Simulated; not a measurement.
Species: the erbium ion Er2+. Configuration: [Xe] 4f12.

Calculated with a radial shooting solver on a logarithmic mesh with Libxc functionals: Dirac Kohn-Sham, exchange-only PBE, spin-unpolarised, spherical densities, point nucleus; open shells fill j = l - 1/2 first.

Energy parts (hartree):
part                   energy
total             -13095.1732
kinetic            14460.8687
electron-nucleus  -32377.8513
Hartree             5096.8355
exchange            -275.0260

Orbitals (lengths in bohr, moments of r in powers of bohr; <r^-3> diverges for s and p1/2; r(90%) holds 90 % of the orbital's charge):
[
 {"orbital": "1s1/2", "occ.": "2", "eigenvalue (hartree)": "-2106.604", "<r^-3>": "-", "r(90%)": "0.0369", "<r^4>": "8.640e-07"},
 {"orbital": "2s1/2", "occ.": "2", "eigenvalue (hartree)": "-354.0944", "<r^-3>": "-", "r(90%)": "0.134", "<r^4>": "0.0001337"},
 {"orbital": "2p1/2", "occ.": "2", "eigenvalue (hartree)": "-337.2643", "<r^-3>": "-", "r(90%)": "0.118", "<r^4>": "0.00008188"},
 {"orbital": "2p3/2", "occ.": "4", "eigenvalue (hartree)": "-303.5645", "<r^-3>": "12190", "r(90%)": "0.128", "<r^4>": "0.0001118"},
 {"orbital": "3s1/2", "occ.": "2", "eigenvalue (hartree)": "-79.69731", "<r^-3>": "-", "r(90%)": "0.330", "<r^4>": "0.005076"},
 {"orbital": "3p1/2", "occ.": "2", "eigenvalue (hartree)": "-72.31938", "<r^-3>": "-", "r(90%)": "0.323", "<r^4>": "0.004557"},
 {"orbital": "3p3/2", "occ.": "4", "eigenvalue (hartree)": "-65.24168", "<r^-3>": "2658", "r(90%)": "0.342", "<r^4>": "0.005745"},
 {"orbital": "3d3/2", "occ.": "4", "eigenvalue (hartree)": "-52.63602", "<r^-3>": "452.5", "r(90%)": "0.314", "<r^4>": "0.004039"},
 {"orbital": "3d5/2", "occ.": "6", "eigenvalue (hartree)": "-51.08915", "<r^-3>": "395.6", "r(90%)": "0.319", "<r^4>": "0.004338"},
 {"orbital": "4s1/2", "occ.": "2", "eigenvalue (hartree)": "-16.09923", "<r^-3>": "-", "r(90%)": "0.731", "<r^4>": "0.1240"},
 {"orbital": "4p1/2", "occ.": "2", "eigenvalue (hartree)": "-13.15251", "<r^-3>": "-", "r(90%)": "0.753", "<r^4>": "0.1393"},
 {"orbital": "4p3/2", "occ.": "4", "eigenvalue (hartree)": "-11.55965", "<r^-3>": "598.4", "r(90%)": "0.799", "<r^4>": "0.1763"},
 {"orbital": "4d3/2", "occ.": "4", "eigenvalue (hartree)": "-6.71395", "<r^-3>": "87.18", "r(90%)": "0.869", "<r^4>": "0.2460"},
 {"orbital": "4d5/2", "occ.": "6", "eigenvalue (hartree)": "-6.42462", "<r^-3>": "74.86", "r(90%)": "0.886", "<r^4>": "0.2659"},
 {"orbital": "5s1/2", "occ.": "2", "eigenvalue (hartree)": "-2.38764", "<r^-3>": "-", "r(90%)": "1.81", "<r^4>": "4.718"},
 {"orbital": "5p1/2", "occ.": "2", "eigenvalue (hartree)": "-1.59450", "<r^-3>": "-", "r(90%)": "2.09", "<r^4>": "8.253"},
 {"orbital": "5p3/2", "occ.": "4", "eigenvalue (hartree)": "-1.39713", "<r^-3>": "72.40", "r(90%)": "2.26", "<r^4>": "11.24"},
 {"orbital": "4f5/2", "occ.": "6", "eigenvalue (hartree)": "-0.61620", "<r^-3>": "10.87", "r(90%)": "1.43", "<r^4>": "2.839"},
 {"orbital": "4f7/2", "occ.": "6", "eigenvalue (hartree)": "-0.57642", "<r^-3>": "10.34", "r(90%)": "1.47", "<r^4>": "3.311"}
]

The highest occupied level is 4f7/2 at -15.685 eV. Summed over all electrons, <r^2> = 37.55 bohr^2, which gives a Langevin (diamagnetic) susceptibility term of -29.7 x 10^-6 cm^3/mol. The density falls to 0.001 e/bohr^3 at r = 3.39 bohr. For comparison, the ionisation energy in NIST's Atomic Spectra Database is 22.70 eV (semi-empirical). In exact Kohn-Sham theory the highest level is minus the ionisation energy, but local and semilocal functionals leave it too shallow, through self-interaction and a potential that decays too fast; potentials with the right tail come closer.

Beside tabulated values, note that spin-unpolarised runs miss the spin-polarisation part of the exchange energy of open shells.

The calculation behind this took 0.18 s of wall time on one thread (processor not recorded).
